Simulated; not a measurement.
Nudged elastic band run: BH$_{6}$OSn, charge +1

input.yaml

```yaml
crystal:
  periodic: [false, false, false]
  atoms:
    - { symbol: B, position_ang: [-1.291543, 0.558098, -1.296074] }
    - { symbol: Sn, position_ang: [0.587545, 0.720636, -0.080811] }
    - { symbol: O, position_ang: [0.477823, -1.200818, 1.08244] }
    - { symbol: H, position_ang: [-2.047033, -0.352058, -1.084304] }
    - { symbol: H, position_ang: [-1.493947, 1.39683, -2.130935] }
    - { symbol: H, position_ang: [0.696602, 1.762201, 1.259802] }
    - { symbol: H, position_ang: [2.107522, 0.315256, -0.72539] }
    - { symbol: H, position_ang: [1.256088, -1.685393, 1.397019] }
    - { symbol: H, position_ang: [-0.293066, -1.514754, 1.578253] }
total_charge: 1
basis:
  gaussian: { orbitals: def2-SVP }
hamiltonian:
  xc: pbe0
  dispersion: d4
neb:
  order_check: false
  images: 7
  f_tol: 0.2
  max_iterations: 56
  initial_path: idpp
  final_atoms:
    - { symbol: B, position_ang: [-1.33411043, 0.60860994, -1.28177138] }
    - { symbol: Sn, position_ang: [0.59308712, 0.66974411, -0.13277651] }
    - { symbol: O, position_ang: [0.43304051, -1.17421937, 1.15105774] }
    - { symbol: H, position_ang: [-2.09653278, -0.29875221, -1.08781089] }
    - { symbol: H, position_ang: [-1.54395182, 1.49533432, -2.06376711] }
    - { symbol: H, position_ang: [0.80354063, 1.69901601, 1.20530576] }
    - { symbol: H, position_ang: [2.06785475, 0.19021734, -0.8323764] }
    - { symbol: H, position_ang: [0.23254002, -1.16337919, 2.09926024] }
    - { symbol: H, position_ang: [0.84452299, -2.02657295, 0.94287854] }
```

Run as:

```bash
$ dft run input.yaml --threads 1 --pin off --max-ram 2048MiB --backend cpu --events-out ev --progress --plain --runs-dir out
```

Output, in part (warnings, iteration lines, the closing report on the highest movable image, with atoms numbered from 0):

```
NEB end point (image 0): max|allowed force component| = 4.997e-3 eV/Å (the criterion of neb.relax_end_points is 4.000e-2)
NEB end point (image 8): max|allowed force component| = 1.511e-2 eV/Å (the criterion of neb.relax_end_points is 4.000e-2)
NEB iter   1: max|band force component| = 6.060e-1 eV/Å  barrier→ = 0.0634 eV  barrier← = 0.0589 eV  Δτ_max = 0.1267 Å  (223 SCF iters)
NEB iter   2: max|band force component| = 1.950e-1 eV/Å  barrier→ = 0.0166 eV  barrier← = 0.0120 eV  CI = image 4  Δτ_max = 0.0000 Å  (368 SCF iters)
Total energy: -8639.00730684 eV, -317.4776627969 hartree
Atom 0 at    -1.369119     0.709256    -1.200706 Å, force     0.091586    -0.076240     0.025822 eV/Å
Atom 1 at     0.645943     0.615237    -0.194043 Å, force    -0.073365    -0.017026     0.108392 eV/Å
Atom 2 at     0.443461    -1.153752     1.194669 Å, force    -0.027275    -0.194986     0.023601 eV/Å
Atom 3 at    -2.202935    -0.114469    -0.939031 Å, force     0.002078    -0.013720     0.019518 eV/Å
Atom 4 at    -1.550082     1.588934    -1.997053 Å, force     0.015855     0.038035     0.022814 eV/Å
Atom 5 at     1.011019     1.569671     1.160810 Å, force     0.010710     0.128755    -0.023411 eV/Å
Atom 6 at     2.044102     0.088847    -1.001595 Å, force     0.009027    -0.042120    -0.039678 eV/Å
Atom 7 at     1.045559    -1.340521     1.932698 Å, force     0.008990     0.130597    -0.046469 eV/Å
Atom 8 at    -0.067957    -1.963204     1.044251 Å, force    -0.037606     0.046706    -0.090588 eV/Å
Dipole moment:    -0.151136    -0.615919     0.322119 e Å
```

It converged. The threshold of 0.2 eV/Å is loose, so the images may lie well off the minimum-energy path. The order of the stationary point at the top wasn't checked. Limits of this set-up: the dipole of an ion depends on the origin.

Final band (atoms are numbered from 1 in the order of the input):

```json
{"image": "0", "path coordinate (Å)": "0.00", "energy (eV)": "0.000", "dihedral B1–Sn2–O3–H9 (°)": "-50"}
{"image": "1", "path coordinate (Å)": "0.30", "energy (eV)": "0.003", "dihedral B1–Sn2–O3–H9 (°)": "-32"}
{"image": "2", "path coordinate (Å)": "0.60", "energy (eV)": "0.010", "dihedral B1–Sn2–O3–H9 (°)": "-11"}
{"image": "3", "path coordinate (Å)": "0.90", "energy (eV)": "0.015", "dihedral B1–Sn2–O3–H9 (°)": "12"}
{"image": "4", "path coordinate (Å)": "1.20", "energy (eV)": "0.017", "dihedral B1–Sn2–O3–H9 (°)": "34"}
{"image": "5", "path coordinate (Å)": "1.50", "energy (eV)": "0.016", "dihedral B1–Sn2–O3–H9 (°)": "52"}
{"image": "6", "path coordinate (Å)": "1.80", "energy (eV)": "0.012", "dihedral B1–Sn2–O3–H9 (°)": "68"}
{"image": "7", "path coordinate (Å)": "2.10", "energy (eV)": "0.007", "dihedral B1–Sn2–O3–H9 (°)": "83"}
{"image": "8", "path coordinate (Å)": "2.40", "energy (eV)": "0.005", "dihedral B1–Sn2–O3–H9 (°)": "98"}
```

The run took 2.2 min on 1 CPU thread of a shared host.
